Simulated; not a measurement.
`[AlH2][S][AlH][SiH3]` + NH₃ → `[NH2][AlH][SiH3]` + `[AlH2][SH]` at 400 K and 1 bar (ligand exchange at the Al–S bond).

Computed with an electronic-structure code on PBE0-D4/def2-TZVP structures; ΔE is electronic, products minus reactants. CBS: MP2 limit from def2 TZ/QZ plus the TZ coupled-cluster correction, frozen cores. This one scheme is used for every species. One conformer a species, not always the lowest. Close contacts that the SMILES don't draw, and that count in the energies: H···Al 2.01 Å in `[AlH2][S][AlH][SiH3]`.

| species | CCSD(T)/CBS energy (Eh) | H − E (kJ/mol) | S (J/(mol·K)) |
| --- | --- | --- | --- |
| `[AlH2][S][AlH][SiH3]` | -1174.55075 | 164.9 | 409.5 |
| NH₃ | -56.50880 | 104.2 | 203.1 |
| `[NH2][AlH][SiH3]` | -589.42853 | 180.5 | 361.0 |
| `[AlH2][SH]` | -641.61836 | 79.4 | 287.5 |

H − E and S are ideal-gas, rigid-rotor, harmonic terms from PBE0-D4/def2-TZVP, for one conformer and one mirror image of each species. 1 Eh = 2625.50 kJ/mol, R = 8.31446 J/(mol·K).

**Question.** By hand: ΔE, ΔH, ΔS and ΔG.

**Answer.** ΔE = (-589.42853) + (-641.61836) − (-1174.55075) − (-56.50880) = 0.01266 Eh = 33.2 kJ/mol. Δ(H − E) = 180.5 + 79.4 − 164.9 − 104.2 = -9.2, so ΔH = 24.0 kJ/mol. ΔS = 361.0 + 287.5 − 409.5 − 203.1 = 35.9 J/(mol·K). ΔG = 24.0 − 400 × (35.9)/1000 = 9.6 kJ/mol.

**Question.** By hand: the equilibrium constant, and the temperature at which ΔG would vanish if ΔH and ΔS stayed fixed.

**Answer.** log₁₀ K = −ΔG/(RT ln 10) = -1.3. ΔG = 0 at ΔH/ΔS = 669 K.

TΔS isn't small against ΔH here. A doubt of 5 kJ/mol in ΔE shifts log₁₀ K by 0.7 here. Other conformers and mirror images would add mixing entropy, several J/(mol·K) or more a flexible species. Modes under 60 cm⁻¹, often nearly free rotors, make the harmonic entropy too high. These are equilibria of isolated gas molecules and say nothing of rates. Largest T1 diagnostic: 0.013 (customary marks: 0.02 for closed shells, 0.045 for open ones).

Wall times of runs on species here (4 to 10 atoms): PBE0-D4/def2-TZVP relaxation (4 runs), 2.4 s to 2.3 min each; PBE0-D4/def2-TZVP vibrational analysis (4 runs), 7.5 s to 4.4 min each. They ran on 2 threads of various AMD EPYC and Arm Neoverse processors (where recorded). Some hosts were shared, so the times are rough. The program was a development build.
